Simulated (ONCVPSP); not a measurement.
# Transferability test, ONCV potential for Xe

```
Element                 : Xe
Generator               : ONCVPSP 4.0.1
Type                    : optimised norm-conserving Vanderbilt (ONCV)
Functional              : PBE
Relativity              : fully relativistic
Frozen core             : [Kr] 4d10
Valence charge          : 8
Reference configuration : 5s2 5p6
Partial waves           : 5s: rc 1.40 bohr, ncon 4, nbas 7, qcut 4.5 1/bohr, 3 projectors, debl 2.9 Ha; 5p: rc 2.00 bohr, ncon 3, nbas 6, qcut 3.5 1/bohr, 3 projectors, debl 2.7 Ha; d scattering state at 0.29 Ha: rc 1.80 bohr, ncon 4, nbas 7, qcut 5.8 1/bohr, 2 projectors, debl 1.7 Ha
Local potential         : polynomial inside 1.30 bohr (lpopt 5, dvloc0 4 Ha)
Core correction         : Teter function fitted to the true core (icmod 2), fcfact 0.6
```

Open shells are filled in proportion to 2j + 1.

Energies are relative to the spin-unpolarised reference configuration 5s2 5p6; without spin polarisation the order of configurations can differ from experiment.

```tsv
valence configuration	charge	ΔE all-electron (eV)	error AE − PS (meV)
5s2 5p5	+1	12.570	+0.8
5s2 5p4	+2	34.356	-3.4
5s2 5p3	+3	66.118	-23
5s2 5p5.5	+0.5	5.188	+0.6
```

Levels in the configuration 5s2 5p3:

```tsv
level	all-electron (eV)	pseudo (eV)
5s j=1/2	-50.201	-50.256
5p j=3/2	-36.400	-36.428
5p j=1/2	-38.103	-38.146
```

Note: ghosts flagged at negative energy: s at -198.9 eV, d5/2 at -41.7 eV, d3/2 at -41.6 eV; GHOST(+) flagged for p3/2 at 249.6 eV, p1/2 at 267.1 eV. A true bound ghost makes a file unfit for plane-wave use.

Cost: the ONCVPSP run behind this needed 7 s of wall time on one thread (processor not recorded).
